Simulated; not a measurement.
Results of a calculation; reference values are marked as such.
The flerovium ion Fl10+ is in [Rn] 5f14 6d4. Code: a radial shooting solver on a logarithmic mesh with Libxc functionals. Model: scalar-relativistic Kohn-Sham, LDA (Slater exchange, Perdew-Wang correlation), spin-polarised, spherical densities, finite nucleus; Fermi nuclear charge, rms radius of each element as measured or else 0.836 A^(1/3) + 0.57 fm. Open shells are filled with parallel spins first. One electron is removed from 6s, 6p, 6d, 5f in turn, with full relaxation. Which removal costs least, and what does each cost?

Answer. 6d 159.86 eV; 6p 227.00 eV; 5f 258.87 eV; 6s 318.06 eV. The 6d electron leaves first.

Run times: 5 timed runs behind this needed 0.38 to 0.4 s of wall time each (median 0.39 s), on one thread (processor not recorded).
